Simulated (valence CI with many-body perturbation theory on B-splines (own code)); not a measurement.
The numbers below are computed, except where a source is named.
## Pa LI: magnetic and hyperfine properties of the levels

Level of theory: configuration interaction combined with many-body perturbation theory (CI+MBPT): five valence electrons over a frozen Dirac-Fock core [Kr], a basis of 7 s, 7 p, 8 d, 6 f, 4 g, 1 h functions for each j, with the one-electron correlation potential Σ1 (screened to all orders), the two-electron term Σ2, the three-electron term Σ3, Breit, model QED; selected single and double excitations, second order for the rest (own B-spline code, finite nucleus).

No measured spectrum was set against this ion. As an estimate, large intervals hold to a few tenths of a per cent, small ones and those within an open d or f shell to about a per cent. The list stops below the first excitations out of the core. Only levels of the ground parity were solved; by the run's estimate the other parity begins above the list, which can be wrong where configurations are misplaced.

A/g_I is the dipole constant over the nuclear g factor μ/I (μ in nuclear magnetons, uniformly magnetised nucleus), B/Q the quadrupole constant per barn. Both hold the static response of the core; the bare values leave it out. Large factors of s and p1/2 electrons are usually good to 5 to 10 %; those of open d and f shells near neutrality can be off by tens of per cent, and small factors of p3/2, d and f electrons come from cancelling terms and can be off by a factor of two or in sign, in half-filled shells by more. B is blank for J = 1/2, where it vanishes, and for nearly pure S terms. Energies count from the lowest level.

Levels are named by their leading jj configuration (3d3/2^4 stands for four electrons in 3d with j = 3/2), which in mixed levels can hold well under half, so a name can repeat and another be missing. Letters in brackets count levels of one name in rising energy.

```csv
Level,E (cm⁻¹),g,A/g_I (MHz),A/g_I bare,B/Q (MHz/b),B/Q bare
(4d3/2^4 4d5/2) J=5/2,0,1.248,21300,22300,45900,44100
(4d3/2^3 4d5/2^2) J=5/2 [a],378940,1.329,11400,12800,15100,14400
(4d3/2^3 4d5/2^2) J=7/2 [a],427220,1.170,24600,25200,53200,51500
(4d3/2^3 4d5/2^2) J=3/2 [a],434320,1.130,33000,33500,40800,39400
(4d3/2^3 4d5/2^2) J=11/2,437390,1.096,33300,33500,-5520,-5720
(4d3/2^3 4d5/2^2) J=9/2,457800,1.131,29400,29800,50800,49100
(4d3/2^3 4d5/2^2) J=5/2 [b],473260,1.124,30600,31000,-4560,-4340
(4d3/2^3 4d5/2^2) J=7/2 [b],490150,1.062,37000,37000,-59200,-57300
(4d3/2^3 4d5/2^2) J=1/2,490340,1.735,-20500,-16900,,
(4d3/2^3 4d5/2^2) J=3/2 [b],566120,0.805,59500,58200,-55900,-54100
(4d3/2^2 4d5/2^3) J=5/2 [a],800660,1.336,7030,8450,2160,2110
(4d3/2^2 4d5/2^3) J=7/2 [a],839110,1.211,21000,21800,-1400,-1370
(4d3/2^2 4d5/2^3) J=11/2,845120,1.095,32300,32500,569,573
(4d3/2^2 4d5/2^3) J=9/2 [a],851310,1.144,27500,28000,-3540,-3440
(4d3/2^2 4d5/2^3) J=1/2 [a],867750,0.425,99700,96500,,
(4d3/2^2 4d5/2^3) J=13/2,870190,1.070,35000,35100,-15.6,5.23
(4d3/2^2 4d5/2^3) J=3/2 [a],876490,1.162,26600,27200,445,396
(4d3/2^2 4d5/2^3) J=5/2 [b],879790,1.020,39700,39500,-3680,-3520
(4d3/2^2 4d5/2^3) J=9/2 [b],905560,1.104,31500,31800,866,841
(4d3/2^2 4d5/2^3) J=7/2 [b],914030,0.985,43400,43100,-1820,-1760
(4d3/2^2 4d5/2^3) J=5/2 [c],919990,1.053,36400,36400,3130,2980
(4d3/2^2 4d5/2^3) J=3/2 [b],920500,0.865,54600,53600,3340,3290
(4d3/2^2 4d5/2^3) J=1/2 [b],946690,1.744,-29000,-25400,,
(4d3/2^2 4d5/2^3) J=7/2 [c],950500,1.030,39100,39000,1630,1570
(4d3/2^2 4d5/2^3) J=9/2 [c],985860,1.104,31600,31800,10400,10200
(4d3/2^2 4d5/2^3) J=3/2 [c],1042900,1.181,24400,25100,-8830,-8580
(4d3/2^2 4d5/2^3) J=5/2 [d],1063100,1.178,24400,25000,7810,7580
(4d3/2 4d5/2^4) J=5/2 [a],1269800,1.257,13500,14500,-18100,-17300
(4d3/2 4d5/2^4) J=7/2 [a],1310000,1.183,24000,24600,-57800,-55900
(4d3/2 4d5/2^4) J=3/2,1320300,1.019,35900,35600,-42100,-40700
(4d3/2 4d5/2^4) J=11/2,1320800,1.075,33800,33900,5190,5430
(4d3/2 4d5/2^4) J=9/2,1345600,1.118,29700,30000,-58500,-56500
(4d3/2 4d5/2^4) J=5/2 [b],1363700,1.110,30500,30700,9300,8970
(4d3/2 4d5/2^4) J=7/2 [b],1377400,1.024,38300,38100,65400,63300
(4d3/2 4d5/2^4) J=1/2,1400400,1.404,-13100,-11500,,
```

**Question.** Take the isotope of mass number 231, with I = 3/2, μ = 1.99 μN and Q = -1.72 b. What is the hyperfine structure of (4d3/2^4 4d5/2) J=5/2?

**Answer.** From the table A = 28200 MHz, B = -78900 MHz. Shifts from the centre of gravity in MHz: F = 1: -203000, F = 2: -83800, F = 3: 36300, F = 4: 86000.

The calculation behind this took 3.8 min on one thread of Arm Neoverse V1. The host was shared with other jobs, which can slow a run.
